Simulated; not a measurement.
Values are calculated unless marked as measured or tabulated.
Ionisation ladder of neptunium, from Np I to Np XXII. Each ion is in the ground configuration listed by NIST, and IE = E(next ion) - E(this ion). Code: a radial shooting solver on a logarithmic mesh with Libxc functionals. Model: non-relativistic Kohn-Sham, LDA (Slater exchange, Perdew-Wang correlation), spin-unpolarised, spherical densities, point nucleus; relativity is left out, which matters for an element this heavy.

species        configuration  IE, Delta-SCF (eV)  -e(HOMO) (eV)  HOMO
Np I        [Rn] 5f4 6d1 7s2               5.848          3.598    7s
Np II       [Rn] 5f4 6d1 7s1               3.737          8.185    7s
Np III              [Rn] 5f5              26.358         19.448    5f
Np IV               [Rn] 5f4              41.144         33.521    5f
Np V                [Rn] 5f3              57.199         48.976    5f
Np VI               [Rn] 5f2                   ?         65.604    5f
Np VII              [Rn] 5f1              92.330         83.272    5f
Np VIII         [Hg] 5f1 6p5                   ?         98.241    5f
Np IX           [Hg] 5f1 6p4              119.73         112.75    6p
Np X            [Hg] 5f1 6p3              133.90         126.77    6p
Np XI           [Hg] 5f1 6p2                   ?         141.07    6p
Np XII              [Hg] 6p2              165.30         157.85    6p
Np XIII             [Hg] 6p1              180.31         172.78    6p
Np XIV                  [Hg]                   ?         207.61    6s
Np XV     [Xe] 4f14 5d10 6s1              231.67         223.69    6s
Np XVI        [Xe] 4f14 5d10              363.39         349.92    5d
Np XVII        [Xe] 4f14 5d9              390.63         376.93    5d
Np XVIII       [Xe] 4f14 5d8              418.31         404.39    5d
Np XIX         [Xe] 4f14 5d7              446.42         432.29    5d
Np XX          [Xe] 4f14 5d6              474.95         460.61    5d
Np XXI         [Xe] 4f14 5d5              503.88         489.35    5d
Np XXII        [Xe] 4f14 5d4              533.21         518.48    5d

Estimate the withheld Delta-SCF values.

Answer. Np VI: 74.356 eV (NIST 65); Np VIII: 105.87 eV (NIST 107); Np XI: 156.24 eV (NIST 151); Np XIV: 215.65 eV (NIST 233).

Beside tabulated values, note that spin-unpolarised runs miss the spin-polarisation part of the exchange energy of open shells.

Timing: 23 timed runs behind this took 0.09 to 4.2 s of wall time each (median 0.11 s), on one thread (processor not recorded).
